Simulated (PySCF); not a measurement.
I₂In, doublet, geometry from GFN2-xTB (such geometries of metal compounds can be far from the true shape) (the spin is typed, not shown lowest) (core potentials on I, In).

The PySCF input:
```python
from pyscf import gto, scf, dft, solvent

mol = gto.M(
    atom='''
In    0.685455    0.514782    0.493283
I    -0.590366    1.611038   -1.777561
I    -0.043357   -2.086969    1.321507
''',
    basis='def2-svp',
    ecp={'I': 'def2-svp', 'In': 'def2-svp'},
    charge=0,
    spin=1,
    verbose=4,
)

mf = dft.UKS(mol)
mf.xc = 'm062x'
mf = mf.PCM()
mf.with_solvent.method = 'IEF-PCM'
mf.with_solvent.eps = 2.3741
mf.with_solvent.lebedev_order = 11
mf.kernel()
```

Task: What does this run give for the Mulliken (on the basis functions themselves) charges in atom order, dipole moment, <S^2>, HOMO energy, number of basis functions?

Result: 
```json
{
 "Mulliken (on the basis functions themselves) charges in atom order": "In1 0.65, I2 -0.33, I3 -0.33",
 "dipole_moment": "3.45 D",
 "<S^2>": "0.760",
 "HOMO energy": "-7.60 eV",
 "number_of_basis_functions": "78"
}
```

These values belong to the state on which the SCF converged, which isn't shown to be the lowest.
